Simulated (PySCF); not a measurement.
C5H7F, SMILES C=C(F)/C=C/C. Heavy atoms are numbered as in [CH2:1]=[C:2]([F:3])/[CH:4]=[CH:5]/[CH3:6]. Hydrogens are named by the atom that carries them.

The structure is a stationary point at PBE0-D3(BJ)/def2-SVP. The values are those of a single conformer.

The numbers are results of M06-2X/def2-TZVP run with PySCF, not measurements.

ESP charges are fitted to the potential on shells at 1.4 to 2.0 van der Waals radii. Atomic charges (e), one atom of each kind:

| atom | meta-Löwdin | Löwdin | IAO | Mulliken | ESP fit |
|---|---|---|---|---|---|
| C1 (CH2) | -0.33 | -0.20 | -0.38 | -0.38 | -0.67 |
| C2 | 0.31 | -0.33 | 0.32 | 0.31 | 0.45 |
| F3 | -0.28 | 0.19 | -0.29 | -0.21 | -0.20 |
| C4 (CH) | -0.16 | -0.16 | -0.19 | -0.21 | -0.48 |
| C5 (CH) | -0.08 | -0.17 | -0.11 | -0.09 | 0.17 |
| C6 (CH3) | -0.33 | -0.30 | -0.41 | -0.44 | -0.53 |
| H on C1 | 0.13 | 0.13 | 0.16 | 0.14 | 0.23 |
| H on C4 | 0.12 | 0.15 | 0.15 | 0.14 | 0.22 |
| H on C5 | 0.12 | 0.15 | 0.15 | 0.15 | 0.10 |
| H on C6 | 0.12 | 0.13 | 0.15 | 0.15 | 0.16 |

**Question.** Give the Mayer and Wiberg (Löwdin basis) orders of the bonds. (The exact figures need the calculation; the answer reports its results.)

**Answer.** 
```json
[
 {"bond": "C1–C2", "Mayer": "1.81", "Wiberg": "2.04"},
 {"bond": "C2–F3", "Mayer": "1.02", "Wiberg": "1.69"},
 {"bond": "C2–C4", "Mayer": "1.09", "Wiberg": "1.26"},
 {"bond": "C4–C5", "Mayer": "1.86", "Wiberg": "1.96"},
 {"bond": "C5–C6", "Mayer": "0.95", "Wiberg": "1.32"}
]
```
